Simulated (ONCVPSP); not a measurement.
**uranium (U): variants of one ONCV potential**

Base potential:

ONCVPSP 4.0.1 input, shortened (lines: element, Z, core and valence counts, functional; n l f; lmax; l rc ep ncon nbas qcut; lloc lpopt rc5 dvloc0; l nproj debl; icmod fcfact rcfact), PBEsol, scalar-relativistic:

```
  U 92.00   12    5  -116133      upf
    1    0    2.00
    2    0    2.00
    2    1    6.00
    3    0    2.00
    3    1    6.00
    3    2   10.00
    4    0    2.00
    4    1    6.00
    4    2   10.00
    4    3   14.00
    5    0    2.00
    5    1    6.00
    5    2   10.00
    5    3    3.00
    6    0    2.00
    6    1    6.00
    6    2    1.00
    3
    0    1.80    0.00    4    8    4.70
    1    2.60    0.00    3    7    6.50
    2    1.20    0.00    4    9   10.30
    3    1.75    0.00    3    7   10.30
    4    5    0.95    0.00
    0    2    1.10
    1    2    0.70
    2    2    2.40
    3    2    2.50
    2    0.45    1.10
```

In the s channel the program set the typed energies aside and used -2.243, 0.250 Ha. In the p channel the program set the typed energies aside and used -1.334, 0.250 Ha.

All-electron outer shells of the reference configuration (PBEsol, scalar-relativistic, ld1.x):

| shell | level (eV) | outermost node (bohr) | outermost maximum (bohr) |
| --- | --- | --- | --- |
| 5d | -112.00 | 0.43 | 0.80 |
| 6s | -61.02 | 0.78 | 1.35 |
| 6p | -36.31 | 0.89 | 1.61 |
| 5f | -16.36 | 0.44 | 1.05 |
| 6d | -14.16 | 1.07 | 2.29 |

Cutoffs, loose and tight: the cutoffs (Ha) at which the residual kinetic energy of the hardest occupied pseudo-wave falls to 1 and 0.1 mHa per electron. They do not see the model core or the augmentation charge, which bear on the density cutoff. Test errors are all-electron minus pseudo excitation energies from the reference, over the configurations 5d10 5f3 6s2 6p6 6d1 7s2; 5d10 5f3 6s2 6p6 6d1 7s1; 5d10 5f3 6s2 6p6 6d0; 5d10 5f3 6s2 6p6 6d0 7s2. A dash means not determined; rows that change the core or the reference have their own tests.

A true bound ghost makes a file unfit for plane-wave use even where its test errors are small: the radial tests pick states by their node count and pass the ghost by.

| change | outcome | cutoff, loose | cutoff, tight | bound ghosts | GHOST(+) flags above zero | largest test error (meV) |
| --- | --- | --- | --- | --- | --- | --- |
| base | generated, projector energies reset by the program | 43 Ha | 52 Ha | s, p | s | +10.0 |
| s: rc 2.16 | generated, projector energies reset by the program | 43 Ha | 49 Ha | s, p | s | +11 |
| local potential polynomial inside 1.05 bohr (lpopt 5, dvloc0 6 Ha) | failed: oncvpsp: lschvkbb ERROR 2 1 100 | – | – | – | – | – |
| fully relativistic | generated, projector energies reset by the program | 44 Ha | 51 Ha | s, p3/2, p1/2 | s, f5/2 | -1.0 |
| f: qcut 9.4 | generated, projector energies reset by the program | 43 Ha | 52 Ha | s, p | s, f | +9.9 |
| all radii but the core radius scaled by about 0.95 (s 1.72, p 2.48, d 1.14, f 1.66 bohr); local potential polynomial inside 0.90 bohr (lpopt 5, dvloc0 0 Ha) | generated, projector energies reset by the program | 42 Ha | 57 Ha | s, p | none | +10.0 |
| s: nbas 9 | generated, projector energies reset by the program | 43 Ha | 68 Ha | s, p | s | +10 |
| local potential polynomial inside 0.95 bohr (lpopt 5, dvloc0 7 Ha) | generated, projector energies reset by the program | 43 Ha | 52 Ha | s, p | none | +9.8 |

Run times: 8 timed runs behind this (1 unconverged or failed) lasted 3.2 to 16 s of wall time each (median 11 s), on one thread (processor not recorded).
